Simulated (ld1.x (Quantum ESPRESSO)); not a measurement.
# PBEsol TM dataset for At (Z = 85), scalar-relativistic all-electron reference.

ld1.x (Quantum ESPRESSO) 7.5 was run on this input:

```
&input
   title='At', zed=85., rel=1, dft='PBESOL', iswitch=3,
   config='[Xe] 4f14 5d10 6s2 6p5',
   nld=3, rlderiv=1.85, eminld=-5.0, emaxld=5.0, deld=0.02
 /
 &inputp
   pseudotype=2, tm=.true., lloc=2,
   nlcc=.false.,
   file_pseudopw='At.UPF', file_wfcaegen='ae.wfc', file_wfcncgen='nc.wfc', file_beta='beta', file_chi='chi'
 /
3
6S  1  0   2.00   0.00  1.70  1.70  0.0
6P  2  1   5.00   0.00  1.65  1.65  0.0
5D  3  2  10.00   0.00  1.20  1.20  0.0
 &test
   configts(1)='5d10 6s2 6p5'
 /
```

Command:

```bash
ld1.x < At.in > At.out
```

Output (shortened: banner, matrices, multipoles, cross overlaps and the repeated all-electron block are left out):

```
Program LD1 v.7.5
     --------------------------- All-electron run ----------------------------

     At
     scalar relativistic calculation

     atomic number is 85.00
     dft =PBESOL   lsd =0 sic =0 latt =0  beta=0.20 tr2=1.0E-14
     Exchange-correlation= PBESOL
                           (   1   4  10   8   0   0   0)
     mesh =1285 r(mesh) = 100.21809 a.u. xmin = -7.00 dx = 0.01250
     1 Ry =  13.60569312 eV, c = 137.03599908

     n l     nl                  e(Ry)          e(Ha)          e(eV)
     1 0     1S 1( 2.00)     -7049.4427     -3524.7214    -95912.5543
     2 0     2S 1( 2.00)     -1278.0013      -639.0006    -17388.0934
     2 1     2P 1( 6.00)     -1086.6830      -543.3415    -14785.0760
     3 0     3S 1( 2.00)      -311.8023      -155.9012     -4242.2871
     3 1     3P 1( 6.00)      -257.5486      -128.7743     -3504.1267
     4 0     4S 1( 2.00)       -73.4093       -36.7046      -998.7842
     4 1     4P 1( 6.00)       -55.6473       -27.8237      -757.1203
     3 2     3D 1(10.00)      -204.8245      -102.4123     -2786.7799
     5 0     5S 1( 2.00)       -13.7091        -6.8546      -186.5224
     5 1     5P 1( 6.00)        -8.5830        -4.2915      -116.7780
     4 2     4D 1(10.00)       -35.9031       -17.9515      -488.4862
     4 3     4F 1(14.00)       -14.2974        -7.1487      -194.5256
     5 2     5D 1(10.00)        -2.9104        -1.4552       -39.5984
     6 0     6S 1( 2.00)        -1.4284        -0.7142       -19.4349
     6 1     6P 1( 5.00)        -0.4919        -0.2459        -6.6926

     final scf error:  9.3E-16 reached in  26 iterations

     Etot =  -45723.986014 Ry,  -22861.993007 Ha, -622106.522073 eV

     Ekin =   52269.747778 Ry,   26134.873889 Ha,  711166.147889 eV
     Encl = -114619.253969 Ry,  -57309.626984 Ha,-1559474.395487 eV
     Eh   =   17435.968351 Ry,    8717.984175 Ha,  237228.434682 eV
     Exc  =    -810.448175 Ry,    -405.224087 Ha,  -11026.709157 eV

     normalization and overlap integrals

     s(1S/1S) =  1.000000  <r> =   0.0153  <r2> =    0.0003  r(max) =   0.0093
     s(2S/2S) =  1.000000  <r> =   0.0643  <r2> =    0.0049  r(max) =   0.0541
     s(2P/2P) =  1.000000  <r> =   0.0588  <r2> =    0.0042  r(max) =   0.0454
     s(3S/3S) =  1.000000  <r> =   0.1659  <r2> =    0.0315  r(max) =   0.1526
     s(3P/3P) =  1.000000  <r> =   0.1685  <r2> =    0.0330  r(max) =   0.1545
     s(4S/4S) =  1.000000  <r> =   0.3633  <r2> =    0.1489  r(max) =   0.3438
     s(4P/4P) =  1.000000  <r> =   0.3886  <r2> =    0.1714  r(max) =   0.3614
     s(3D/3D) =  1.000000  <r> =   0.1528  <r2> =    0.0273  r(max) =   0.1249
     s(5S/5S) =  1.000000  <r> =   0.7883  <r2> =    0.6953  r(max) =   0.7370
     s(5P/5P) =  1.000000  <r> =   0.8950  <r2> =    0.9012  r(max) =   0.8145
     s(4D/4D) =  1.000000  <r> =   0.4065  <r2> =    0.1905  r(max) =   0.3706
     s(4F/4F) =  1.000000  <r> =   0.4178  <r2> =    0.2072  r(max) =   0.3270
     s(5D/5D) =  1.000000  <r> =   1.1231  <r2> =    1.4490  r(max) =   0.9703
     s(6S/6S) =  1.000000  <r> =   1.9516  <r2> =    4.2950  r(max) =   1.7029
     s(6P/6P) =  1.000000  <r> =   2.6279  <r2> =    7.9396  r(max) =   2.1594

     ------------------------ End of All-electron run ------------------------

     --------------------- Generating NC pseudopotential ---------------------

      Generating local pot.: lloc=2, matching radius rcloc =   1.2000

      Wfc   6S  rcut= 1.703  Using Troullier-Martins method

      Wfc   6P  rcut= 1.661  Using Troullier-Martins method

     ------------------- End of pseudopotential generation -------------------

     Computing logarithmic derivative in   1.84710
     Message from routine run_pseudo:
     Warning: convergence not achieved
     Computing logarithmic derivative in   1.84710
     Computing the partial wave expansion
     R is outside the sphere for l=    0 j= 0.00
     R is outside the sphere for l=    1 j= 0.00
       no projector for channel:   2

     ---------------------- Testing the pseudopotential ----------------------

     At
     scalar relativistic calculation

     atomic number is 85.00   valence charge is 17.00
     dft =PBESOL   lsd =0 sic =0 latt =0  beta=0.20 tr2=1.0E-14
     mesh =1285 r(mesh) = 100.21809 xmin = -7.00 dx = 0.01250

     n l     nl             e AE (Ry)        e PS (Ry)    De AE-PS (Ry)
     3 2     5D   1(10.00)       -2.91043       -2.91047        0.00004
     1 0     6S   1( 2.00)       -1.42844       -1.42845        0.00001
     2 1     6P   1( 5.00)       -0.49190       -0.49188       -0.00001

     eps = 6.3E-11  iter =201

     Etot =  -45723.986014 Ry,  -22861.993007 Ha, -622106.522073 eV
     Etotps =  -190.676759 Ry,     -95.338379 Ha,   -2594.289467 eV

     Ekin =      96.881922 Ry,      48.440961 Ha,    1318.145706 eV
     Encl =    -437.725017 Ry,    -218.862509 Ha,   -5955.552260 eV
     Ehrt =     162.122315 Ry,      81.061157 Ha,    2205.786465 eV
     Ecxc =     -19.036098 Ry,      -9.518049 Ha,    -258.999313 eV
     Epseu=       7.080120 Ry,       3.540060 Ha,      96.329935 eV

     ---------------------- End of pseudopotential test ----------------------
```

Note: ghost states, extra bound levels that the all-electron valence spectrum of the same l lacks: s at -105.1 eV, p at -22.1 eV. A true bound ghost makes a file unfit for plane-wave use.

Generation and configuration tests took about 5.7 s on one core of a shared server CPU.

Transferability test of the new file with ld1.x, input:

```
&input
   title='At', zed=85., rel=1, dft='PBESOL', iswitch=2,
   config='[Xe] 4f14 5d10 6s2 6p5'
 /
 &test
   file_pseudo='At.UPF', nconf=8,
   configts(1)='5d10 6s2 6p5',
   configts(2)='5d10 6s2 6p4',
   configts(3)='5d10 6s2 6p3',
   configts(4)='5d10 6s2 6p2',
   configts(5)='5d9 6s2 6p6',
   configts(6)='5d9 6s2 6p5',
   configts(7)='5d10 6s1 6p6',
   configts(8)='5d10 6s2 6p1'
 /
```

```bash
ld1.x < At.test.in > At.test.out
```

Pseudopotential blocks of its output, shortened (energy terms left out; the distinct warnings before each block abridged to one line each):

```
     Warning: convergence not achieved
     ---------------------- Testing the pseudopotential ----------------------

     n l     nl             e AE (Ry)        e PS (Ry)    De AE-PS (Ry)
     3 2     5D   1(10.00)       -2.91043       -2.91047        0.00004
     1 0     6S   1( 2.00)       -1.42844       -1.42845        0.00001
     2 1     6P   1( 5.00)       -0.49190       -0.49188       -0.00001

     eps = 1.7E-10  iter =201

     Etot =  -45723.986014 Ry,  -22861.993007 Ha, -622106.522073 eV
     Etotps =  -190.676759 Ry,     -95.338379 Ha,   -2594.289467 eV

     ---------------------- End of pseudopotential test ----------------------

          Warning: convergence not achieved
     ---------------------- Testing the pseudopotential ----------------------

     n l     nl             e AE (Ry)        e PS (Ry)    De AE-PS (Ry)
     3 2     5D   1(10.00)       -3.56986       -3.58074        0.01088  !
     1 0     6S   1( 2.00)       -2.05400       -2.05784        0.00385
     2 1     6P   1( 4.00)       -1.06659       -1.06861        0.00202

     eps = 5.6E-11  iter =201

     Etot =  -45723.212856 Ry,  -22861.606428 Ha, -622096.002716 eV
     Etotps =  -189.902235 Ry,     -94.951117 Ha,   -2583.751528 eV
     dEtot_ae =       0.773159 Ry
     dEtot_ps =       0.774524 Ry,   Delta E=      -0.001366 Ry

     ---------------------- End of pseudopotential test ----------------------

          Warning: convergence not achieved
     ---------------------- Testing the pseudopotential ----------------------

     n l     nl             e AE (Ry)        e PS (Ry)    De AE-PS (Ry)
     3 2     5D   1(10.00)       -4.31064       -4.32849        0.01785  !
     1 0     6S   1( 2.00)       -2.74430       -2.75142        0.00712  !
     2 1     6P   1( 3.00)       -1.70040       -1.70376        0.00336

     eps = 4.5E-11  iter =201

     Etot =  -45721.834306 Ry,  -22860.917153 Ha, -622077.246594 eV
     Etotps =  -188.520172 Ry,     -94.260086 Ha,   -2564.947613 eV
     dEtot_ae =       2.151708 Ry
     dEtot_ps =       2.156587 Ry,   Delta E=      -0.004878 Ry

     ---------------------- End of pseudopotential test ----------------------

          Warning: convergence not achieved
     ---------------------- Testing the pseudopotential ----------------------

     n l     nl             e AE (Ry)        e PS (Ry)    De AE-PS (Ry)
     3 2     5D   1(10.00)       -5.11692       -5.13479        0.01788  !
     1 0     6S   1( 2.00)       -3.48403       -3.49216        0.00813  !
     2 1     6P   1( 2.00)       -2.37958       -2.38177        0.00219

     eps = 1.0E-09  iter =201

     Etot =  -45719.798698 Ry,  -22859.899349 Ha, -622049.550731 eV
     Etotps =  -186.480459 Ry,     -93.240229 Ha,   -2537.195898 eV
     dEtot_ae =       4.187316 Ry
     dEtot_ps =       4.196300 Ry,   Delta E=      -0.008984 Ry

     ---------------------- End of pseudopotential test ----------------------

          Warning: convergence not achieved
     ---------------------- Testing the pseudopotential ----------------------

     n l     nl             e AE (Ry)        e PS (Ry)    De AE-PS (Ry)
     3 2     5D   1( 9.00)       -3.24844       -3.32549        0.07705  !
     1 0     6S   1( 2.00)       -1.56703       -1.58519        0.01816  !
     2 1     6P   1( 6.00)       -0.56314       -0.56875        0.00561  !

     eps = 9.0E-11  iter =201

     Etot =  -45721.435196 Ry,  -22860.717598 Ha, -622071.816418 eV
     Etotps =  -188.088939 Ry,     -94.044470 Ha,   -2559.080386 eV
     dEtot_ae =       2.550819 Ry
     dEtot_ps =       2.587820 Ry,   Delta E=      -0.037001 Ry

     ---------------------- End of pseudopotential test ----------------------

          Warning: convergence not achieved
     ---------------------- Testing the pseudopotential ----------------------

     n l     nl             e AE (Ry)        e PS (Ry)    De AE-PS (Ry)
     3 2     5D   1( 9.00)       -3.92776       -4.00758        0.07981  !
     1 0     6S   1( 2.00)       -2.21260       -2.23322        0.02062  !
     2 1     6P   1( 5.00)       -1.16084       -1.16677        0.00593  !

     eps = 2.3E-11  iter =201

     Etot =  -45720.578958 Ry,  -22860.289479 Ha, -622060.166702 eV
     Etotps =  -187.226362 Ry,     -93.613181 Ha,   -2547.344429 eV
     dEtot_ae =       3.407057 Ry
     dEtot_ps =       3.450397 Ry,   Delta E=      -0.043340 Ry

     ---------------------- End of pseudopotential test ----------------------

          Warning: convergence not achieved
     ---------------------- Testing the pseudopotential ----------------------

     n l     nl             e AE (Ry)        e PS (Ry)    De AE-PS (Ry)
     3 2     5D   1(10.00)       -3.02396       -3.03618        0.01222  !
     1 0     6S   1( 1.00)       -1.49801       -1.50230        0.00429
     2 1     6P   1( 6.00)       -0.53752       -0.53937        0.00185

     eps = 9.3E-11  iter =201

     Etot =  -45723.037546 Ry,  -22861.518773 Ha, -622093.617496 eV
     Etotps =  -189.726979 Ry,     -94.863489 Ha,   -2581.367050 eV
     dEtot_ae =       0.948469 Ry
     dEtot_ps =       0.949780 Ry,   Delta E=      -0.001311 Ry

     ---------------------- End of pseudopotential test ----------------------

          Warning: convergence not achieved
     ---------------------- Testing the pseudopotential ----------------------

     n l     nl             e AE (Ry)        e PS (Ry)    De AE-PS (Ry)
     3 2     5D   1(10.00)       -5.97875       -5.98770        0.00895  !
     1 0     6S   1( 2.00)       -4.26301       -4.26835        0.00535  !
     2 1     6P   1( 1.00)       -3.09449       -3.09103       -0.00346

     eps = 6.1E-11  iter =201

     Etot =  -45717.065710 Ry,  -22858.532855 Ha, -622012.366531 eV
     Etotps =  -183.746225 Ry,     -91.873113 Ha,   -2499.994756 eV
     dEtot_ae =       6.920305 Ry
     dEtot_ps =       6.930533 Ry,   Delta E=      -0.010229 Ry

     ---------------------- End of pseudopotential test ----------------------
```
